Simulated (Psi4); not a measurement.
C5H5In, charge -1, doublet, at the geometry of the source list (a state made from the parent by changing its charge; the spin is typed, not shown lowest) (all electrons, no relativity) (a gas-phase anion, which may not be bound at this level); Psi4 with PBE/3-21G.

Psi4 was given this input:
```
memory 2 GB

molecule mol {
-1 2
  In    1.501800    0.151700   -1.546400
  C     0.369900   -1.040900    0.483500
  C    -0.638200   -0.901100   -0.483900
  C    -0.919200    0.469000   -0.623200
  C    -0.083900    1.174800    0.257200
  C     0.713800    0.241200    0.941200
  H     0.727000   -1.974500    0.893000
  H    -1.190700   -1.707400   -0.944100
  H    -1.723600    0.891100   -1.207500
  H    -0.135200    2.233100    0.466700
  H     1.378200    0.463100    1.763700
}

set basis 3-21g
set reference uks
set scf_type pk

energy('pbe')
print_variables()
```

Q: Write the output that Psi4 gives for this input, abridged.

A: 
```
   => Loading Basis Set <=

    Name: 3-21G
    Role: ORBITAL
    Keyword: BASIS

         ---------------------------------------------------------
                                   SCF
               by Justin Turney, Rob Parrish, Andy Simmonett
                          and Daniel G. A. Smith
                              UKS Reference
         ---------------------------------------------------------

  ==> Geometry <==

    Molecular point group: c1
    Full point group: C1

    Geometry (in Angstrom), charge = -1, multiplicity = 2:

       Center              X                  Y                   Z               Mass
    ------------   -----------------  -----------------  -----------------  -----------------
         IN           0.585288925052     0.059161930734    -0.602710331286   114.903878776000
         C           -0.546611074948    -1.133438069266     1.427189668714    12.000000000000
         C           -1.554711074948    -0.993638069266     0.459789668714    12.000000000000
         C           -1.835711074948     0.376461930734     0.320489668714    12.000000000000
         C           -1.000411074948     1.082261930734     1.200889668714    12.000000000000
         C           -0.202711074948     0.148661930734     1.884889668714    12.000000000000
         H           -0.189511074948    -2.067038069266     1.836689668714     1.007825032230
         H           -2.107211074948    -1.799938069266    -0.000410331286     1.007825032230
         H           -2.640111074948     0.798561930734    -0.263810331286     1.007825032230
         H           -1.051711074948     2.140561930734     1.410389668714     1.007825032230
         H            0.461688925052     0.370561930734     2.707389668714     1.007825032230

  Running in c1 symmetry.

  Rotational constants: A =      0.15103  B =      0.05992  C =      0.05991 [cm^-1]
  Rotational constants: A =   4527.80686  B =   1796.28419  C =   1796.09308 [MHz]
  Nuclear repulsion =  486.826905615762769

  Charge       = -1
  Multiplicity = 2
  Electrons    = 85
  Nalpha       = 43
  Nbeta        = 42

  ==> Algorithm <==

  SCF Algorithm Type is PK.
  DIIS enabled.
  MOM disabled.
  Fractional occupation disabled.
  Guess Type is SAD.
  Energy threshold   = 1.00e-06
  Density threshold  = 1.00e-06
  Integral threshold = 1.00e-12

  ==> Primary Basis <==

  Basis Set: 3-21G
    Blend: 3-21G
    Number of shells: 48
    Number of basis functions: 88
    Number of Cartesian functions: 88
[...]
      Ntotal   =   84.9999869189 ; deviation = -1.308e-05

   @Spin Contamination Metric:   9.265250978E-04
   @S^2 Expected:                7.500000000E-01
   @S^2 Observed:                7.509265251E-01
   @S   Expected:                5.000000000E-01
   @S   Observed:                5.000000000E-01

    Orbital Energies [Eh]
    ---------------------

    Alpha Occupied:

[...]
      43A      0.125290

    Alpha Virtual:

[...]
    Beta Occupied:

[...]
    Beta Virtual:

[...]
      88A    196.291607

    Final Occupation by Irrep:
              A
    DOCC [    42 ]
    SOCC [     1 ]
    NA   [    43 ]
    NB   [    42 ]

  @UKS Final Energy: -5909.24458714700177

   => Energetics <=

    Nuclear Repulsion Energy =            486.8269056157627688
    One-Electron Energy =               -9139.5224683432061283
    Two-Electron Energy =                2927.8463075485037734
    DFT Exchange-Correlation Energy =    -184.3953319680617540
    Empirical Dispersion Energy =           0.0000000000000000
    VV10 Nonlocal Energy =                  0.0000000000000000
    Total Energy =                      -5909.2445871470017664

  UHF NO Occupations:
  HONO-2 :   41  A 1.9998689
  HONO-1 :   42  A 1.9997270
  HONO-0 :   43  A 1.0000000
  LUNO+0 :   44  A 0.0002730
  LUNO+1 :   45  A 0.0001311
  LUNO+2 :   46  A 0.0000396
  LUNO+3 :   47  A 0.0000118

Computation Completed

Properties will be evaluated at   0.000000,   0.000000,   0.000000 [a0]

Properties computed using the SCF density matrix

 Multipole Moments:

 ------------------------------------------------------------------------------------
     Multipole            Electronic (a.u.)      Nuclear  (a.u.)        Total (a.u.)
 ------------------------------------------------------------------------------------

 L = 1.  Multiply by 2.5417464519 to convert [e a0] to [Debye]
 Dipole X            :         13.8003680          -14.5294055           -0.7290376
 Dipole Y            :          1.3940035           -1.4673682           -0.0733647
 Dipole Z            :        -14.2102089           14.9608336            0.7506247
 Magnitude           :                                                    1.0489593

 ------------------------------------------------------------------------------------

  Variable Map:
  ----------------------------------------------------------------------------
[...]
  Array Variable Map:
  ----------------------------------------------------------------------------
[...]
[...]
```
